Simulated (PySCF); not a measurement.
# Electronic absorption of C7H8O

Compound: C7H8O.
InChI=1S/C7H8O/c1-6(2)4-5-7(3)8/h1H2,2-3H3

The calculation used PySCF 2.14.0, density-fitted response routines, TDDFT PBE0/def2-SVPD, vertical, gas phase, core orbitals frozen in the response. Isolated species at its GFN2-xTB geometry, gas phase.

Q: Predict the UV-vis stick spectrum at this level.

A: 

```json
{"state": "S1", "E (eV)": "3.75", "E (kJ/mol)": "362", "λ (nm)": "330.5", "f": "0.0001", "|μ| (D)": "0.08", "symmetry": "–", "main configurations (H = HOMO, L = LUMO)": "H-1→L (93%)"}
{"state": "S2", "E (eV)": "4.48", "E (kJ/mol)": "432", "λ (nm)": "276.8", "f": "0.0000", "|μ| (D)": "0.03", "symmetry": "–", "main configurations (H = HOMO, L = LUMO)": "H-2→L (98%)"}
{"state": "S3", "E (eV)": "4.84", "E (kJ/mol)": "467", "λ (nm)": "256.1", "f": "0.425", "|μ| (D)": "4.81", "symmetry": "A′", "main configurations (H = HOMO, L = LUMO)": "H→L (92%)"}
{"state": "S4", "E (eV)": "6.36", "E (kJ/mol)": "613", "λ (nm)": "195.1", "f": "0.0005", "|μ| (D)": "0.15", "symmetry": "–", "main configurations (H = HOMO, L = LUMO)": "H-3→L (71%), H→L+1 (21%)"}
{"state": "S5", "E (eV)": "6.48", "E (kJ/mol)": "625", "λ (nm)": "191.4", "f": "0.0005", "|μ| (D)": "0.15", "symmetry": "–", "main configurations (H = HOMO, L = LUMO)": "H-1→L+1 (90%)"}
{"state": "S6", "E (eV)": "6.59", "E (kJ/mol)": "636", "λ (nm)": "188.2", "f": "0.0006", "|μ| (D)": "0.15", "symmetry": "–", "main configurations (H = HOMO, L = LUMO)": "H→L+3 (90%)"}
{"state": "S7", "E (eV)": "6.85", "E (kJ/mol)": "661", "λ (nm)": "180.9", "f": "0.0000", "|μ| (D)": "0.01", "symmetry": "–", "main configurations (H = HOMO, L = LUMO)": "H→L+2 (94%)"}
{"state": "S8", "E (eV)": "6.98", "E (kJ/mol)": "673", "λ (nm)": "177.7", "f": "0.0003", "|μ| (D)": "0.10", "symmetry": "–", "main configurations (H = HOMO, L = LUMO)": "H-2→L+1 (97%)"}
```

Triplets, Tamm–Dancoff:

```tsv
state	E (eV)	λ (nm)	main configurations (H = HOMO, L = LUMO)
T1	3.02	410.5	H→L (92%)
T2	3.23	383.7	H-1→L (89%), H-1→L+1 (10%)
T3	4.19	295.7	H-2→L (96%)
```

The lowest singlet comes at 330 nm (362 kJ/mol) in the ultraviolet; it is dark (f under 0.0005); its leading configuration is HOMO-1→LUMO (93%). The most intense listed level is S3 at 4.84 eV (256 nm, f = 0.425), 1.09 eV above S1. Löwdin shares by element: HOMO carbon 80% or more (atoms not listed hold the other 20%); LUMO carbon 49% or more, oxygen 18% (atoms not listed hold the other 34%). Weighted by f, the mean energy of these states is 4.85 eV. Of the 8 states listed, 1 reaches f = 0.01 and 4 stay under 0.0005. The listed states span 3.23 eV, and the widest gap between neighbours is 1.51 eV (S3 to S4). Symmetry labels in Cs follow from the direction of the transition dipole and are given only for states with f of 0.002 or more. Only the lowest 8 singlets were computed, as vertical energies without vibronic structure.

Timing: the TDDFT PBE0/def2-SVPD run behind this (16 atoms in its input) took 51 s of wall time on one thread of Intel Xeon Platinum 8375C, with a peak memory of 0.89 GiB. The host was shared with other jobs, which can slow a run.
